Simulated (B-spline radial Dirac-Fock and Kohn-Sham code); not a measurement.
**How the levels of americium move as electrons are removed**

Calculated with a B-spline atomic structure program, using relaxed Dirac-Fock hole states (ΔSCF) with Breit and QED corrections and a finite nucleus. Each ion is free and in its tabulated ground configuration. Correlation and solid-state effects are left out.

Reference: Am⁵⁴⁺, [Kr] 4d5, with K (1s) 127889.9 eV, L1 (2s) 26725.0 eV, L2 (2p1/2) 25865.7 eV, M2 (3p1/2) 8577.2 eV, M4 (3d3/2) 6923.7 eV. Shifts from it, in eV (a dash: the subshell is empty, belongs to an open shell averaged over j, or its hole state is left out as unreliable):

```
  ion      configuration   K (1s)  L1 (2s)  L2 (2p1/2)  M2 (3p1/2)  M4 (3d3/2)
Am⁵⁵⁺           [Kr] 4d4   +110.6   +108.6      +109.6       +98.4       +98.4
Am⁵⁶⁺           [Kr] 4d3        ?        ?           ?           ?           ?
Am⁵⁷⁺           [Kr] 4d2   +335.5   +329.4      +332.2      +297.9      +298.0
Am⁵⁸⁺           [Kr] 4d1   +449.8   +441.5      +445.3      +399.0      +399.1
Am⁵⁹⁺  [Ar] 3d10 4s2 4p6   +565.3   +554.7      +559.5      +501.0      +501.1
Am⁶⁰⁺  [Ar] 3d10 4s2 4p5   +692.4   +669.0      +675.6      +601.7      +603.2
Am⁶¹⁺  [Ar] 3d10 4s2 4p4   +820.6   +784.2      +792.7      +703.2      +705.9
Am⁶²⁺  [Ar] 3d10 4s2 4p3   +950.0   +900.4           –           –      +809.4
Am⁶³⁺  [Ar] 3d10 4s2 4p2  +1080.6  +1017.4     +1029.5      +907.9      +913.5
Am⁶⁴⁺  [Ar] 3d10 4s2 4p1  +1212.4  +1135.4     +1149.4     +1011.4     +1018.4
```

Q: Give the missing shifts for Am⁵⁶⁺.

A: K (1s) +222.5, L1 (2s) +218.4, L2 (2p1/2) +220.3, M2 (3p1/2) +197.7, M4 (3d3/2) +197.7 (eV).
